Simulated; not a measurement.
Values are calculated unless marked as measured or tabulated.
Problem. Code: a radial shooting solver on a logarithmic mesh with Libxc functionals. Model: scalar-relativistic Kohn-Sham, PBEsol, spin-polarised, spherical densities, finite nucleus; open shells are filled with parallel spins first (spin-orbit coupling, left out, can overturn this in heavy ions); Fermi nuclear charge, rms radius of each element as measured or else 0.836 A^(1/3) + 0.57 fm. Each species is in its NIST ground configuration. Rank Bi3+, Th3+, Pa3+, Ac3+, Po3+, U3+, Pb3+, Tl3+, Ra3+, At3+, Rn3+, Fr3+ by Delta-SCF ionisation energy (eV), largest first.

Solution. Tl3+ 51.628, Ac3+ 46.662, Bi3+ 45.160, Ra3+ 43.817, Pb3+ 42.975, Fr3+ 40.792, Rn3+ 40.627, At3+ 37.854, Po3+ 34.884, U3+ 33.361, Pa3+ 31.488, Th3+ 29.476.

Timing: 24 timed runs behind this needed 0.27 to 0.37 s of wall time each (median 0.32 s), on one thread (processor not recorded).
